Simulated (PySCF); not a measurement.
Geometries of 2 isomers of C4H8GeO, from PBE0-D3(BJ)/def2-SVP geometry optimisation, gas phase in PySCF. One conformer each, no zero-point energy, no frequencies.

Question: Which is lower in electronic energy at this level?
A.
```xyz
14
angstrom
Ge     2.283   -0.402    0.264
O      1.152   -0.163   -1.103
C     -0.196    0.087   -0.999
C     -1.029   -0.598    0.037
C     -2.154    0.374    0.075
C     -0.752    0.866    0.150
H      3.605   -0.714   -0.444
H      2.385    0.888    1.100
H      1.826   -1.582    1.143
H     -0.624    0.244   -2.003
H     -0.794   -1.434    0.694
H     -2.744    0.557   -0.836
H     -2.736    0.413    1.001
H     -0.250    1.458    0.914
```
B.
```xyz
14
angstrom
C      2.299    1.004   -0.342
C      1.734   -0.138    0.064
C      0.290   -0.396    0.031
C     -0.225   -1.566    0.459
O     -0.431    0.634   -0.455
Ge    -2.226    0.629   -0.597
H      1.684    1.819   -0.730
H      3.381    1.147   -0.297
H      2.348   -0.955    0.453
H     -1.296   -1.781    0.444
H      0.437   -2.345    0.838
H     -2.831    0.446    0.805
H     -2.519    2.012   -1.184
H     -2.646   -0.511   -1.539
```

Answer: B. That is `C=CC(=C)[O][GeH3]`, 23.9 kcal/mol below the other.

```csv
SMILES,atoms numbered as above,E (Eh),relative (kcal/mol),relative (kJ/mol),dipole (D)
C=CC(=C)[O][GeH3],[CH2:1]=[CH:2][C:3](=[CH2:4])[O:5][GeH3:6],-2308.47107,0.0,0.0,1.27
[GeH3][O][C@H]1[C@@H]2C[C@@H]21,[GeH3:1][O:2][C@H:3]1[C@@H:4]2[CH2:5][C@H:6]12,-2308.43298,23.9,100.0,1.76
```

As drawn, the lower has a C=C bond outside aromatic rings, which the higher lacks; the higher has a three-membered ring, which the lower lacks.

Timing: of two timed runs behind this (PBE0-D3(BJ)/def2-SVP geometry optimisation; inputs of 14 atoms), the shorter took 60 s of wall time and the longer 1.7 min, on one thread of Arm Neoverse V1 (where recorded). Some hosts were shared, so the times are rough.
